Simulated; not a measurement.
Compare A (`C=[CH][Ga]([F])[F]`) with its isomer B (`F/C=[C](/F)[GaH2]`).

Calculated with an electronic-structure code (gas phase, PBE0-D4/def2-TZVP geometries, no zero-point term in ΔE). CBS: MP2 limit from def2 TZ/QZ plus the TZ coupled-cluster correction, frozen cores. DFT in def2-TZVPP. B3LYP here is the variant with VWN-RPA as its local correlation; programs differ in this. For Ga outer-core shells are correlated without core-valence functions, which leaves a few kJ/mol of doubt a bond. Scalar relativity is left out up to krypton. One conformer a species, not always the lowest.

Question: Which is lower in electronic energy at CCSD(T)/CBS, and by how much? (Estimate.)

Answer: the program gave: A, by 87.2 kcal/mol.

Question: Give E(B) − E(A) in kcal/mol with PBE0-D4, B2PLYP, B3LYP, B3LYP-D4, PBE-D4, CCSD/def2-TZVPP, HF/def2-TZVPP. (Best estimate.)

Answer: the program gave: PBE0-D4 80.4, B2PLYP 86.5, B3LYP 82.4, B3LYP-D4 82.2, PBE-D4 78.2, CCSD/def2-TZVPP 87.1, HF/def2-TZVPP 87.2. None reverses the order clearly.

Question: Does the order hold for the free energy at 298.15 K (harmonic terms from PBE0-D4)? (Estimate.)

Answer: The calculation gave: Yes: G(B) − G(A) = +83.7 kcal/mol, for one conformer each.

Largest T1 diagnostic: 0.014.

From PBE to PBE0 (25 % exact exchange), in def2-TZVPP and without D4, E(B) − E(A) moves by +2.1 kcal/mol. At CCSD(T), def2-SVP lies −3.0 kcal/mol from the extrapolated value and def2-TZVPP −0.4 kcal/mol.

Wall times of runs on species here (8 atoms): PBE-D4/def2-TZVPP single point (2 runs), 1.1 to 2.2 s each; B3LYP-D4/def2-TZVPP single point (2 runs), 2 to 4.1 s each; PBE0-D4/def2-TZVP relaxation (2 runs), 14 to 78 s each; CCSD(T)/def2-TZVPP single point (2 runs), 30 s to 2.4 min each. They ran on 4 threads of Arm Neoverse V1 or Intel Xeon 6975P-C. The hosts were shared with other jobs. The program was a development build.
